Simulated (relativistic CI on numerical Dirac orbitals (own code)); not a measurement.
Energy levels of Th²⁵⁺

Calculated at this level of theory: Dirac-Coulomb-Breit CI, KLI orbitals optimised for each configuration, model QED (radiative potential, 1s self-energy scaled to tabulated hydrogen-like ionisation energies), unscaled Slater integrals (own radial code, finite nucleus).

CI space (outside the closed core [Kr] 4d10): 4f¹⁴5s²5p³, 4f¹⁴5s5p⁴, 4f¹⁴5s²5p²5d, 4f¹⁴5s5p³5d, 4f¹⁴5s²5p²5f, 4f¹³5s²5p⁴, 4f¹⁴5s5p³5f, 4f¹⁴5s²5p²5g, 4f¹⁴5p⁴5d, 4f¹⁴5s²5p²6s, 4f¹⁴5s5p²5d², 4f¹⁴5s5p³5g, 4f¹⁴5s²5p5d5f, 4f¹⁴5s²5p²6p, 4f¹³5s²5p³5d, 4f¹⁴5p⁴6s, 4f¹⁴5s5p³6s, 4f¹⁴5s5p²5d6s, 4f¹⁴5s²5p²6d, 4f¹⁴5s²5p5f6s, 4f¹⁴5p⁵, 4f¹³5p⁶, 4f¹⁴5s²5p5d², 4f¹⁴5s²5d³, 4f¹⁴5s5p5d³, 4f¹⁴5s²5d²5f, 4f¹⁴5s5p5d²5f, 4f¹⁴5p³5d², 4f¹⁴5p²5d³, 4f¹⁴5p²5d²5f, 4f¹³5p⁴5d², 4f¹⁴5s²5p5f², 4f¹⁴5s²5d5f², 4f¹⁴5s5p5d5f², 4f¹⁴5s²5f³, 4f¹⁴5s5p5f³, 4f¹⁴5s²5p5d6s, 4f¹⁴5s²5d²6s, 4f¹⁴5s5p5d²6s, 4f¹⁴5s²5d5f6s, 4f¹⁴5s5p5d5f6s, 4f¹⁴5p⁴5f, 4f¹³5p⁵5f, 4f¹⁴5s5p²5d5f, 4f¹⁴5p²5d5f², 4f¹⁴5s²5p6s², 4f¹⁴5s²5d6s², 4f¹⁴5s5p5d6s², 4f¹⁴5s²5f6s², 4f¹⁴5s5p5f6s². Double excitations out of closed p, d and f shells are left out; levels of such configurations are missing from the list, as are those of other unlisted configurations, and high levels can miss mixing partners. These lack a partner that the ground configuration has and come out too high: 4f¹³5s²5p³5d, 4f¹⁴5s²5p²5g, 4f¹⁴5s5p³5g, 4f¹⁴5s²5p²6p, 4f¹⁴5s²5p²6d.

The lowest level is 4f¹⁴5s²5p³ ²P°3/2, with 47 % of that term; Hund's rules for 4f¹⁴5s²5p³ give ⁴S° with J = 3/2, of which the calculation keeps J, while another term leads.

| No. | Configuration | Term | J | E (cm⁻¹) | % | Next component (%) | jj configuration (%) |
| --- | --- | --- | --- | --- | --- | --- | --- |
| 1 | 4f¹⁴5s²5p³ | ²P° | 3/2 | 0 | 47 | 26 ⁴S° | 5p3/2 (99) |
| 2 | 4f¹⁴5s²5p³ | ⁴S° | 3/2 | 436327 | 54 | 45 ²D° | 5p1/2 5p3/2^2 (99) |
| 3 | 4f¹⁴5s²5p³ | ²D° | 5/2 | 463028 | 99 | 1 4f¹⁴5s5p³5d ²D° | 5p1/2 5p3/2^2 (99) |
| 4 | 4f¹⁴5s²5p³ | ²P° | 1/2 | 496834 | 99 |  | 5p1/2 5p3/2^2 (99) |
| 5 | 5p²(1S)5d | ²D | 3/2 | 780852 | 38 | 35 ⁴F | 5p1/2^2 5d3/2 (97) |
| 6 | 5p²(1S)5d | ²D | 5/2 | 880519 | 23 | 19 4f¹⁴5s5p⁴ ⁴P | 5p1/2^2 5d5/2 (72) |
| 7 | 4f¹⁴5s²5p³ | ²P° | 3/2 | 938294 | 52 | 28 ²D° | 5p3/2^3 (98) |
| 8 | 5s5p⁴(3P) | ⁴P | 5/2 | 955954 | 52 | 18 ²D | 5s 5p3/2^2 (70) |
| 9 | 5s5p⁴(1S) | ²S | 1/2 | 1014066 | 57 | 30 ⁴P | 5s 5p3/2^2 (92) |
| 10 | 5s5p⁴(3P) | ²P | 3/2 | 1024818 | 38 | 34 ²D | 5s 5p3/2^2 (87) |
| 11 | 5p²(1D)5d | ²F | 5/2 | 1216235 | 47 | 46 ⁴F | 5p1/2 5p3/2 5d3/2 (97) |
| 12 | 5p²(3P)5d | ⁴F | 3/2 | 1217170 | 36 | 27 ⁴D | 5p1/2 5p3/2 5d3/2 (96) |
| 13 | 5p²(3P)5d | ⁴D | 1/2 | 1218133 | 79 | 15 ²P | 5p1/2 5p3/2 5d3/2 (98) |
| 14 | 5p²(1D)5d | ²G | 7/2 | 1241882 | 46 | 27 ²F | 5p1/2 5p3/2 5d3/2 (94) |
| 15 | 5p²(3P)5d | ⁴D | 7/2 | 1298279 | 48 | 36 ⁴F | 5p1/2 5p3/2 5d5/2 (99) |
| 16 | 5p²(3P)5d | ²P | 3/2 | 1305797 | 36 | 22 4f¹⁴5s5p⁴ ⁴P | 5p1/2 5p3/2 5d5/2 (75) |
| 17 | 5p²(3P)5d | ²D | 5/2 | 1307607 | 29 | 27 ⁴P | 5p1/2 5p3/2 5d3/2 (74) |
| 18 | 5p²(1D)5d | ²D | 3/2 | 1315144 | 30 | 27 ⁴P | 5p1/2 5p3/2 5d3/2 (88) |
| 19 | 5p²(1D)5d | ²P | 1/2 | 1319631 | 37 | 36 ⁴P | 5p1/2 5p3/2 5d3/2 (92) |
| 20 | 5p²(1D)5d | ²D | 5/2 | 1324211 | 36 | 24 ⁴D | 5p1/2 5p3/2 5d5/2 (71) |
| 21 | 5p²(1D)5d | ²G | 9/2 | 1326730 | 60 | 39 ⁴F | 5p1/2 5p3/2 5d5/2 (99) |
| 22 | 5p²(1D)5d | ²F | 7/2 | 1394575 | 53 | 24 ²G | 5p1/2 5p3/2 5d5/2 (91) |
| 23 | 5p²(3P)5d | ²D | 5/2 | 1397877 | 33 | 29 ²F | 5p1/2 5p3/2 5d5/2 (83) |
| 24 | 5p²(3P)5d | ²D | 3/2 | 1398489 | 53 | 18 ⁴D | 5p1/2 5p3/2 5d5/2 (79) |
| 25 | 5p²(3P)5d | ²P | 1/2 | 1405531 | 43 | 35 ²S | 5p1/2 5p3/2 5d5/2 (83) |
| 26 | 5s5p⁴(3P) | ⁴P | 3/2 | 1433785 | 44 | 24 4f¹⁴5s²5p²5d ²P | 5s 5p1/2 5p3/2^3 (59) |
| 27 | 5s5p⁴(1D) | ²D | 5/2 | 1466320 | 60 | 16 ⁴P | 5s 5p1/2 5p3/2^3 (74) |
| 28 | 5s5p⁴(3P) | ²P | 3/2 | 1516423 | 46 | 34 ²D | 5s 5p1/2 5p3/2^3 (84) |
| 29 | 5s5p⁴(3P) | ²P | 1/2 | 1516615 | 47 | 28 ⁴P | 5s 5p1/2 5p3/2^3 (75) |
| 30 | 5s5p³(2P°)<3P°>5d | ⁴D° | 5/2 | 1705760 | 28 | 23 ⁶D° | 5s 5p3/2 5d3/2 (92) |

Energies count from the lowest computed level; ° marks odd parity. Percentages are summed over parent terms; the parents shown are those of the largest component, closed shells are left out there, and <> holds an intermediate term. Filled j subshells are mostly left out of the jj labels.

The mean weight of the leading LS term, summed over parents, in these 30 levels is 48 %, and that of the leading jj configuration (from the same eigenvectors) 87 %, so jj coupling describes them better and the LS labels are nominal.

At this charge energies of transitions that change n are usually good to better than 1 %, and those within a shell (Δn = 0) to a few per cent.

LS names give the leading component of a level, which can be under half, so a name can repeat, a term be missing and a line seem to break the LS rules.

The calculation behind this took 17 s of wall time on one thread of Intel Xeon Platinum 8375C (Ice Lake). The host was shared with other jobs.
